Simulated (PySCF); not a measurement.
What settings do to a single point of [TaF4]+

The sound run of [TaF4]+ (singlet) uses PySCF 2.14.0, RKS BP86, Ta def2-SVP with ECP60, F def2-SVP; non-relativistic Hamiltonian with scalar-relativistic core potentials where named; density fitting; no spin-orbit coupling, grid (50, 194), threshold 1e-8 Eh and 55 cycles, at the relaxed geometry:

```xyz
5

Ta    0.0000    0.0000    0.0000
F     1.0554    1.0554    1.0554
F    -1.0554   -1.0554    1.0554
F     1.0554   -1.0554   -1.0554
F    -1.0554    1.0554   -1.0554
```

There Ta1 has a Mulliken charge of 1.57 e and the dipole about the centre of mass is 0.00 D. Each run below changes one thing and starts from free metal ions and neutral atoms unless it says otherwise; with 55 cycles, smearing, a level shift and second-order steps follow where DIIS fails, and their cycles count. Energy shifts count from the sound run.

```tsv
change	outcome	cycles	energy shift (eV)	largest force component (eV/Å)	charge on Ta1 (e)	dipole about the centre of mass (D)
threshold 1e-05	converged	7	0.0000	0.00	1.57	0.00
grid (10, 14)	converged	8	-8.00	10.76	1.27	0.00
charge changed by +4, spin kept, limit 78 cycles	not converged	78	–	–	–	–
all coordinates × 1.05	converged	9	0.58	1.69	1.64	0.00
```

Q: How does the run with this change end: start from a density of up to 30 smeared cycles (not counted)?

A: outcome converged, cycles 6, energy shift (eV) 0.0000, largest force component (eV/Å) 0.00, charge on Ta1 (e) 1.57, dipole about the centre of mass (D) 0.00.

Unsound on purpose, so not properties of the compound: grid (10, 14).

Forces carry noise of the integration grid, about 0.01 to 0.03 eV/Å.

Time and hardware: 7 timed runs behind this (inputs of 5 atoms; 1 unconverged or failed) lasted 2 to 10 s of wall time each (median 2.7 s), on 2 threads of Arm Neoverse V1. The hosts were shared, so the times are rough.
